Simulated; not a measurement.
Results of a calculation; reference values are marked as such.
The boron ion B4+, 1 electrons, occupied as 1s1.

Level of theory: scalar-relativistic Kohn-Sham, r2SCAN, spin-polarised, spherical densities, finite nucleus; open shells are filled with parallel spins first; meta-GGA in the generalised Kohn-Sham scheme; Fermi nuclear charge, rms radius 2.406 fm (a radial shooting solver on a logarithmic mesh with Libxc functionals).

Energy parts (eV):
part                    energy
total                 -340.262
kinetic                340.492
electron-nucleus      -680.744
Hartree                 42.485
exchange-correlation   -42.494

Orbitals (lengths in bohr, moments of r in powers of bohr; r(max) is where P^2 peaks):
1s up: occ. 1; eigenvalue (eV) -312.1511; r(max) 0.1994; <1/r> 5.003; <r^4> 0.03667; <r> 0.3005

The highest occupied level is 1s up at -312.15 eV. The spin density at the nucleus is 40.44 e/bohr^3 (1s 40.44).

Time and hardware: the run behind this took 0.05 s (wall time) on one thread of Arm Neoverse N1. The host was shared with other jobs.
